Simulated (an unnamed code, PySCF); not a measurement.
This PySCF input computes a CCSD(T)/cc-pVDZ energy:

```python
from pyscf import gto, scf, mp, cc as ccmod

mol = gto.M(
    atom='''
    B    -1.25234979   -0.14763825   -0.37817777
    H    -1.98649362   -0.58966305    0.49743172
    H    -1.47951437    1.04092505   -0.60263653
    H    -1.38937100   -0.83116167   -1.38568259
    O     1.18648074    0.40034332    0.32488316
    C     0.27088034   -0.34744261    0.13045182
    ''',
    basis='cc-pvdz',
    charge=-1,
    spin=1,
    verbose=4,
)

mf = scf.UHF(mol)
mf.conv_tol = 1e-10
mf.max_cycle = 100
mf.kernel()
mo, _, stable, _ = mf.stability(return_status=True)
if not stable:
    mf.kernel(mf.make_rdm1(mo, mf.mo_occ))
mp2 = mp.MP2(mf, frozen=3).run()
cc = ccmod.CCSD(mf, frozen=3)
cc.max_cycle = 100
cc.kernel()
et = cc.ccsd_t()
print(f'E(CCSD(T)) = {cc.e_tot + et:.9f}')
```

Write an input for the same energy in the unnamed code and say what it gives.


Unnamed-code input:
```yaml
crystal:
  periodic: [false, false, false]
  atoms:
    - {symbol: B, position_ang: [-1.25234979, -0.14763825, -0.37817777]}
    - {symbol: H, position_ang: [-1.98649362, -0.58966305, 0.49743172]}
    - {symbol: H, position_ang: [-1.47951437, 1.04092505, -0.60263653]}
    - {symbol: H, position_ang: [-1.38937100, -0.83116167, -1.38568259]}
    - {symbol: O, position_ang: [1.18648074, 0.40034332, 0.32488316]}
    - {symbol: C, position_ang: [0.27088034, -0.34744261, 0.13045182]}
basis:
  gaussian:
    orbitals: cc-pVDZ
total_charge: -1
magnetization: {spin_polarized: true, initial_magnetization: 1}
correlation: {method: ccsd_t, electrons: outside_noble_gas}
```
It gives -139.57800 Eh, and PySCF -139.57800 Eh, a difference of 0.00 mEh.
